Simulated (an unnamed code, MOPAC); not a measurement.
System: fluoride with 2 HF, H$_{2}$F$_{3}$ (charge -1, singlet). SMILES: F.F.[F-]

Atoms: F1, F2, H3, F4, H5. Bonds: F2-H3, F4-H5.

Bond lengths (Å) and angles (degrees) optimised at PM7 with MOPAC; HF/6-31G* with the unnamed code; B3LYP/LANL2DZ with the unnamed code, each started from the B3LYP-D3(BJ)/def2-TZVP structure (unnamed code) of the last column. A row stands for all coordinates that are equal there. 6-31G* holds six Cartesian d functions. No wavenumbers were computed at B3LYP/LANL2DZ, so these may be saddle points.

```json
[
 {"coordinate": "F2-H3", "PM7": "0.909", "HF/6-31G*": "0.981", "B3LYP/LANL2DZ": "1.036", "B3LYP-D3(BJ)/def2-TZVP": "1.014"}
]
```

Mean signed difference of all 2 bond lengths from B3LYP-D3(BJ)/def2-TZVP: PM7 -0.104 Å, HF/6-31G* -0.033 Å, B3LYP/LANL2DZ 0.022 Å.
